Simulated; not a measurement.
Ra6+, configuration [Xe] 4f14 5d9 6s2 6p2 7s1 (not the ground configuration).

All-electron calculation, Dirac Kohn-Sham, revPBE, spin-unpolarised, spherical densities, finite nucleus; open shells fill j = l - 1/2 first; Fermi nuclear charge, rms radius 5.7211 fm. Program: a radial shooting solver on a logarithmic mesh with Libxc functionals.

Energy parts (eV):
| part | energy |
|---|---|
| total | -681053.95 |
| kinetic | 815021.45 |
| electron-nucleus | -1734831.80 |
| Hartree | 250707.41 |
| exchange-correlation | -11951.02 |

Orbitals (lengths in bohr, moments of r in powers of bohr; <r^-3> diverges for s and p1/2; r(max) is where P^2 peaks):
\begin{tabular}{lrrrrrr}
orbital & occ. & eigenvalue (eV) & <r^-3> & r(max) & <r^2> & small-component weight \\ \hline
1s1/2 & 2 & -103981.4 & - & 0.008784 & 0.0002965 & 1.15e-01 \\
2s1/2 & 2 & -19156.00 & - & 0.05190 & 0.004399 & 2.68e-02 \\
2p1/2 & 2 & -18460.28 & - & 0.03743 & 0.003056 & 2.70e-02 \\
2p3/2 & 4 & -15385.43 & 30080 & 0.04586 & 0.004227 & 2.32e-02 \\
3s1/2 & 2 & -4809.736 & - & 0.1462 & 0.02844 & 9.15e-03 \\
3p1/2 & 2 & -4490.985 & - & 0.1357 & 0.02565 & 9.10e-03 \\
3p3/2 & 4 & -3791.009 & 7320 & 0.1525 & 0.03184 & 8.00e-03 \\
3d3/2 & 4 & -3273.254 & 1296 & 0.1177 & 0.02404 & 7.89e-03 \\
3d5/2 & 6 & -3128.063 & 1022 & 0.1222 & 0.02570 & 7.60e-03 \\
4s1/2 & 2 & -1238.330 & - & 0.3265 & 0.1335 & 3.25e-03 \\
4p1/2 & 2 & -1096.167 & - & 0.3229 & 0.1339 & 3.16e-03 \\
4p3/2 & 4 & -917.9022 & 1880 & 0.3561 & 0.1627 & 2.73e-03 \\
4d3/2 & 4 & -687.8302 & 308.5 & 0.3449 & 0.1645 & 2.52e-03 \\
4d5/2 & 6 & -654.6914 & 237.2 & 0.3547 & 0.1739 & 2.42e-03 \\
4f5/2 & 6 & -353.5431 & 56.42 & 0.3058 & 0.1743 & 2.07e-03 \\
4f7/2 & 8 & -345.2925 & 53.09 & 0.3101 & 0.1792 & 2.03e-03 \\
5s1/2 & 2 & -316.9849 & - & 0.6889 & 0.5951 & 9.92e-04 \\
5p1/2 & 2 & -263.7885 & - & 0.7126 & 0.6548 & 9.04e-04 \\
5p3/2 & 4 & -224.0864 & 417.6 & 0.7840 & 0.7949 & 7.68e-04 \\
5d3/2 & 4 & -145.9018 & 55.31 & 0.8604 & 1.036 & 5.93e-04 \\
5d5/2 & 5 & -140.0525 & 42.14 & 0.8843 & 1.096 & 5.65e-04 \\
6s1/2 & 2 & -100.1738 & - & 1.455 & 2.643 & 2.71e-04 \\
6p1/2 & 2 & -83.6033 & - & 1.573 & 3.146 & 2.31e-04 \\
6p3/2 & 0 & -75.2175 & 89.33 & 1.723 & 3.748 & 2.00e-04 \\
7s1/2 & 1 & -46.7582 & - & 2.887 & 9.503 & 9.72e-05 \\
\end{tabular}

The highest occupied level is 7s1/2 at -46.758 eV. The configuration is held as typed, so some empty levels lie below it. Summed over all electrons, <r^2> = 42.27 bohr^2, which gives a Langevin (diamagnetic) susceptibility term of -33.5 x 10^-6 cm^3/mol. The density falls to 0.001 e/bohr^3 at r = 4.00 bohr.

The calculation behind this took 0.23 s (wall time) on one thread (processor not recorded).
